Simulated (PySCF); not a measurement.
C$_{3}$H$_{6}$NO, charge -1, singlet, geometry from GFN2-xTB (a state made from the parent by changing its charge) (in this run its highest filled SCF level lies above zero, so its values depend strongly on the basis, on diffuse functions most of all); PySCF with PBE/3-21G.

PySCF was given this input:
```python
from pyscf import gto, scf, dft

mol = gto.M(
    atom='''
C     1.686782    0.213146    0.659162
N     0.866048    0.178313   -0.509065
C    -0.413822   -0.032492   -0.405339
C    -1.055352   -0.249012    1.010670
O    -1.196311   -0.077274   -1.376735
H     2.719674    0.402550    0.338236
H     1.417861    1.013374    1.377263
H     1.694100   -0.733630    1.235282
H    -2.126355   -0.408964    0.895057
H    -0.889235    0.625205    1.643120
H    -0.613536   -1.118384    1.501417
''',
    basis='3-21g',
    charge=-1,
    spin=0,
    verbose=4,
)

mf = dft.RKS(mol)
mf.xc = 'pbe'
mf.grids.atom_grid = (30, 110)
mf.kernel()
```

The log (banner, timings and long lists left out):

```
PySCF version 2.14.0

[INPUT] verbose = 4
[INPUT] num. atoms = 11
[INPUT] num. electrons = 40
[INPUT] charge = -1
[INPUT] spin (= nelec alpha-beta = 2S) = 0
[INPUT] symmetry False subgroup None
[INPUT] Mole.unit = angstrom
[INPUT] Symbol           X                Y                Z      unit          X                Y                Z       unit  Magmom
[INPUT]  1 C      1.686782000000   0.213146000000   0.659162000000 AA    3.187556011846   0.402787564547   1.245635651721 Bohr   0.0
[INPUT]  2 N      0.866048000000   0.178313000000  -0.509065000000 AA    1.636593530727   0.336962734450  -0.961993429602 Bohr   0.0
[INPUT]  3 C     -0.413822000000  -0.032492000000  -0.405339000000 AA   -0.782010244320  -0.061400981239  -0.765979697605 Bohr   0.0
[INPUT]  4 C     -1.055352000000  -0.249012000000   1.010670000000 AA   -1.994326245012  -0.470564481730   1.909889502314 Bohr   0.0
[INPUT]  5 O     -1.196311000000  -0.077274000000  -1.376735000000 AA   -2.260700149805  -0.146026696550  -2.601652096103 Bohr   0.0
[INPUT]  6 H      2.719674000000   0.402550000000   0.338236000000 AA    5.139439008100   0.760709251444   0.639173405468 Bohr   0.0
[INPUT]  7 H      1.417861000000   1.013374000000   1.377263000000 AA    2.679368972702   1.914999321755   2.602649871497 Bohr   0.0
[INPUT]  8 H      1.694100000000  -0.733630000000   1.235282000000 AA    3.201385027626  -1.386359776765   2.334344666605 Bohr   0.0
[INPUT]  9 H     -2.126355000000  -0.408964000000   0.895057000000 AA   -4.018228593600  -0.772829954807   1.691412595875 Bohr   0.0
[INPUT] 10 H     -0.889235000000   0.625205000000   1.643120000000 AA   -1.680410610378   1.181466221709   3.105046789795 Bohr   0.0
[INPUT] 11 H     -0.613536000000  -1.118384000000   1.501417000000 AA   -1.159415007561  -2.113439462096   2.837266928766 Bohr   0.0

nuclear repulsion = 170.804410554725
number of shells = 37
number of NR pGTOs = 93
number of NR cGTOs = 57
basis = 3-21g
ecp = {}

******** <class 'pyscf.dft.rks.RKS'> ********
method = RKS
initial guess = minao
damping factor = 0
level_shift factor = 0
DIIS = <class 'pyscf.scf.diis.CDIIS'>
diis_start_cycle = 1
diis_space = 8
diis_damp = 0
SCF conv_tol = 1e-09
SCF conv_tol_grad = None
SCF max_cycles = 50
direct_scf = True
direct_scf_tol = 1e-13
XC library pyscf.dft.libxc version 7.1.2
    S. Lehtola, C. Steigemann, M. J. T. Oliveira, and M. A. L. Marques,  SoftwareX 7, 1–5 (2018)
XC functionals = pbe
    J. P. Perdew, K. Burke, and M. Ernzerhof,  Phys. Rev. Lett. 77, 3865 (1996)
    J. P. Perdew, K. Burke, and M. Ernzerhof,  Phys. Rev. Lett. 78, 1396 (1997)
    J. P. Perdew, K. Burke, and M. Ernzerhof,  Phys. Rev. Lett. 77, 3865 (1996)
    J. P. Perdew, K. Burke, and M. Ernzerhof,  Phys. Rev. Lett. 78, 1396 (1997)
radial grids:
    Treutler-Ahlrichs [JCP 102, 346 (1995); DOI:10.1063/1.469408] (M4) radial grids

becke partition: Becke, JCP 88, 2547 (1988); DOI:10.1063/1.454033
pruning grids: <function nwchem_prune>
grids dens level: 3
symmetrized grids: False
atomic radii adjust function: <function treutler_atomic_radii_adjust>
User specified grid scheme (30, 110)
small_rho_cutoff = 0
Set gradient conv threshold to 3.16228e-05
Initial guess from minao.
tot grids = 27072
init E= -246.477344999076
  HOMO = -0.278487444657582  LUMO = -0.0470165503829674  gap/eV = 6.29864
cycle= 1 E= -245.989918938249  delta_E= 0.487  |g|=    1  |ddm|=  3.3
  HOMO = 0.260252951046881  LUMO = 0.309506974295894  gap/eV = 1.34027
cycle= 2 E= -242.840395843618  delta_E= 3.15  |g|= 2.99  |ddm|= 16.1
  HOMO = 0.116306844074005  LUMO = 0.267559438963576  gap/eV = 4.11579
cycle= 3 E= -245.952176352571  delta_E= -3.11  |g|= 0.984  |ddm|= 16.2
  HOMO = 0.0516993399518351  LUMO = 0.2596202742481  gap/eV = 5.65782
cycle= 4 E= -246.191788182615  delta_E= -0.24  |g|= 0.266  |ddm|= 1.23
  HOMO = 0.0855991987721656  LUMO = 0.256037244496026  gap/eV = 4.63786
cycle= 5 E= -246.193891331586  delta_E= -0.0021  |g|= 0.268  |ddm|= 0.748
  HOMO = 0.0814630769829243  LUMO = 0.263946993266145  gap/eV = 4.96564
cycle= 6 E= -246.210201983719  delta_E= -0.0163  |g|= 0.0293  |ddm|= 0.338
  HOMO = 0.0840055206257753  LUMO = 0.265769312141318  gap/eV = 4.94604
cycle= 7 E= -246.210414935695  delta_E= -0.000213  |g|= 0.011  |ddm|= 0.0476
  HOMO = 0.0827060096827461  LUMO = 0.265784611953303  gap/eV = 4.98182
cycle= 8 E= -246.210444131737  delta_E= -2.92e-05  |g|= 0.00248  |ddm|= 0.019
  HOMO = 0.082752004755513  LUMO = 0.2656733074696  gap/eV = 4.97754
cycle= 9 E= -246.210446079829  delta_E= -1.95e-06  |g|= 0.000879  |ddm|= 0.00475
  HOMO = 0.0827865483056685  LUMO = 0.26566602267805  gap/eV = 4.97640
cycle= 10 E= -246.210446238824  delta_E= -1.59e-07  |g|= 0.000303  |ddm|= 0.00124
  HOMO = 0.0827912674239029  LUMO = 0.265661405927325  gap/eV = 4.97615
cycle= 11 E= -246.210446261232  delta_E= -2.24e-08  |g|= 5.09e-05  |ddm|= 0.000397
  HOMO = 0.0827908440313649  LUMO = 0.26566207610931  gap/eV = 4.97618
cycle= 12 E= -246.210446261969  delta_E= -7.36e-10  |g|= 3.29e-06  |ddm|= 7.82e-05
  HOMO = 0.0827909482352971  LUMO = 0.265662225447604  gap/eV = 4.97618
Extra cycle  E= -246.210446261956  delta_E= 1.27e-11  |g|= 8.3e-06  |ddm|= 1.79e-05
converged SCF energy = -246.210446261956
```
